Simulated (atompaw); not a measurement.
# Logarithmic derivatives: uranium, PAW (atompaw)

| Property | Result |
| --- | --- |
| Element | U (Z = 92) |
| Generator | atompaw 4.2.0.5 |
| Type | PAW |
| Functional | PBE |
| Relativity | scalar-relativistic |
| Frozen core | [Xe] 4f14 |
| Valence charge | 24 |
| Reference configuration | 5d10 5f3 6s2 6p6 6d1 7s1.5 7p0.5 |
| Partial waves | 6s (bound): rc 1.75 bohr; 7s (bound): rc 3.00 bohr; 6p (bound): rc 2.15 bohr; 7p (bound): rc 3.00 bohr; 5d (bound): rc 1.20 bohr; 6d (bound): rc 1.60 bohr; 5f (bound): rc 3.00 bohr; 5f channel at 0.35 Ry: rc 1.55 bohr |
| Local potential | ultrasoft scheme with l = 4 at 1 Ry, radius 2.65 bohr |
| Core correction | smooth core density matched at 2.25 bohr |
| Augmentation charge | sinc compensation charge, radius 1.80 bohr; PAW radius 3.00 bohr; waves and projectors: custom polynom gramschmidtortho |

The phase is arctan(r·u′/u) with u = r·R(r), unwrapped; energies in Ry, scanned from -9 to 5 Ry. A pole is an energy at which the radial function vanishes at the test radius. The pseudo phase is shifted by a multiple of π to meet the all-electron one at the reference energy, and phase errors are pseudo minus all-electron; the curves can meet again beyond the range given. Levels narrower than the energy grid can be missing from the lists of poles.

```tsv
channel	radius (bohr)	reference energy (Ry)	poles, all-electron	poles, pseudo	unbroken range about the reference energy with phases within 0.05 rad	phase error 1 Ry above the reference energy (rad)
s	3.01	-0.34	-3.51, 2.48	-3.51, 1.62	below 0.8	-0.045
p	3.01	-0.11	-1.51, 4.28	-1.51, 3.14	below 1.0	-0.027
d	3.01	-0.21	-7.34, 0.84	-7.34, 0.84	below 3.3	-0.000
f	3.01	-0.30	-0.18, 3.92	-0.18, 4.78	below 1.4	+0.001
```

Phases in the d channel:

```
E (Ry)  all-electron  pseudo
 -9.00         1.458   1.458
 -8.76         1.456   1.456
 -8.52         1.454   1.454
 -8.28         1.452   1.452
 -8.04         1.450   1.450
 -7.80         1.448   1.448
 -7.56         1.446   1.446
 -7.32        -1.681  -1.681
 -7.08        -1.699  -1.699
 -6.84        -1.702  -1.702
 -6.60        -1.704  -1.704
 -6.36        -1.707  -1.707
 -6.12        -1.710  -1.710
 -5.88        -1.713  -1.713
 -5.64        -1.716  -1.716
 -5.40        -1.720  -1.720
 -5.16        -1.724  -1.724
 -4.92        -1.728  -1.728
 -4.68        -1.732  -1.732
 -4.44        -1.737  -1.737
 -4.20        -1.742  -1.742
 -3.96        -1.748  -1.748
 -3.72        -1.755  -1.755
 -3.48        -1.762  -1.762
 -3.24        -1.770  -1.770
 -3.00        -1.780  -1.780
 -2.76        -1.791  -1.791
 -2.52        -1.804  -1.804
 -2.28        -1.820  -1.820
 -2.04        -1.840  -1.840
 -1.80        -1.865  -1.865
 -1.56        -1.899  -1.899
 -1.32        -1.946  -1.947
 -1.08        -2.020  -2.020
 -0.84        -2.149  -2.149
 -0.60        -2.423  -2.423
 -0.36        -3.113  -3.113
 -0.12        -3.991  -3.991
  0.12        -4.385  -4.385
  0.36        -4.556  -4.556
  0.60        -4.650  -4.650
  0.84        -4.713  -4.713
  1.08        -4.760  -4.761
  1.32        -4.801  -4.801
  1.56        -4.838  -4.839
  1.80        -4.877  -4.878
  2.04        -4.920  -4.922
  2.28        -4.972  -4.975
  2.52        -5.041  -5.046
  2.76        -5.143  -5.152
  3.00        -5.312  -5.331
  3.24        -5.632  -5.676
  3.48        -6.234  -6.311
  3.72        -6.890  -6.949
  3.96        -7.262  -7.294
  4.20        -7.452  -7.472
  4.44        -7.561  -7.575
  4.68        -7.632  -7.642
  4.92        -7.681  -7.689
```

Run time: the atompaw run behind this took 11 s of wall time on one thread (processor not recorded).
